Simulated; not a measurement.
A nudged elastic band was laid between two geometries of BH4NSSi (8 atoms, charge 0, multiplicity 1).

Computed with an electronic-structure code, RKS PBE-D4/def2-SVP.

| Item | Value |
| --- | --- |
| movable images | 7 |
| climbing image | yes |
| spring | 5.0 eV/Å² |
| optimiser | quadratic models (default) |
| start path | through a guess of the saddle point |
| force threshold | 0.05 eV/Å |
| iteration limit | 60 |
| end points | relaxed |

Initial state:

```xyz
8
Properties=species:S:1:pos:R:3
B -0.164 1.541 -1.547
N 0.131 0.771 -0.588
Si 0.515 -0.310 0.703
S -0.439 -2.235 0.491
H -0.440 2.267 -2.448
H 0.113 0.341 1.995
H 1.980 -0.628 0.700
H -1.695 -1.747 0.695
```

Final state:

```xyz
8
Properties=species:S:1:pos:R:3
B -0.642 0.528 -2.025
N 0.007 0.916 -0.857
Si 0.493 -0.100 0.533
S -0.425 -2.032 0.393
H 0.180 1.933 -0.794
H 0.116 0.666 1.768
H 1.967 -0.367 0.519
H -1.697 -1.545 0.463
```

Question: Which bonds break or form, and what moves?

Answer: Bonds broken: B1–H5. Bonds formed: N2–H5.

Question: Give the energies along the band, and the barrier.

Answer: The forces met the threshold. The highest image is number 4 of 0 to 8, 290.4 kJ/mol above the first end and 78.2 kJ/mol above the last; the last end lies 212.2 kJ/mol above the first. Neighbouring images differ by up to 1.4 eV, so the band resolves the path poorly. A vibrational analysis at the climbing image gives one clearly imaginary mode, 1334i cm⁻¹: a first-order saddle point. The orbitals stay closed-shell, which can raise the energy where a bond breaks towards radicals; this wasn't checked here.

```
image  path coordinate (Å)  energy (kJ/mol)  B1–H5 (Å)  N2–H5 (Å)
    0                 0.00              0.0       1.19       2.45
    1                 0.59              7.6       1.19       2.45
    2                 1.19             34.2       1.17       2.40
    3                 1.78            157.3       1.18       1.99
    4                 2.38            290.4       1.34       1.37
    5                 2.89            222.1       1.81       1.05
    6                 3.41            213.0       2.05       1.03
    7                 3.92            212.8       2.03       1.03
    8                 4.43            212.2       2.04       1.03
```

Question: What is the geometry of the highest image?

Answer: 
```xyz
8
Properties=species:S:1:pos:R:3
B 0.007 1.290 -2.092
N 0.180 0.696 -0.929
Si 0.502 -0.232 0.548
S -0.469 -2.147 0.569
H -0.500 1.885 -1.001
H 0.042 0.664 1.658
H 1.964 -0.533 0.635
H -1.727 -1.623 0.612
```

The run took 2.3 min on 2 threads of Intel(R) Xeon(R) Platinum 8488C (Sapphire Rapids) (shared host), peak memory 0.14 GiB.
